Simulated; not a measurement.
Reactions of `CN(C)N`.

Gas-phase electronic energies from the program, PBE0-D4/def2-TZVP geometries. CCSD(T)/CBS adds triple-zeta CCSD(T) − MP2 to the extrapolated MP2 energy (def2 sets, frozen cores). This one scheme is used for every species. Functionals use def2-TZVPP. For Ga outer-core shells are correlated without core-valence functions, which leaves a few kJ/mol of doubt a bond. Scalar relativity is left out up to krypton. One conformer a species, not always the lowest.

```
                                                          reaction  ωB97M-V (kJ/mol)  CCSD(T)/CBS(def2) (kJ/mol)
                   `CN(C)N` + `[SiH3]CBS` → `CB(S)C[SiH3]` + `CNN`               -57                         -56
`CN(C)N` + `[SiH2]1[SiH2][SiH2]1` → `C[SiH]1[SiH2][SiH2]1` + `CNN`               -50                         -49
                         `CN(C)N` + `COB(N)O` → `COB(N)OC` + `CNN`                44                          47
    `CN(C)N` + `C[O][Ga]([OH])[SH]` → `C[O][Ga]([SH])[O]C` + `CNN`                50                          52
```

Largest T1 diagnostic: 0.015, for `[SiH2]1[SiH2][SiH2]1`.

Wall times of runs on species here: PBE0-D4/def2-TZVP vibrational analysis (5 runs), 61 s to 5.9 min each. They ran on 2 to 8 threads of Arm Neoverse V1 (where recorded). Some shared hosts; development build.
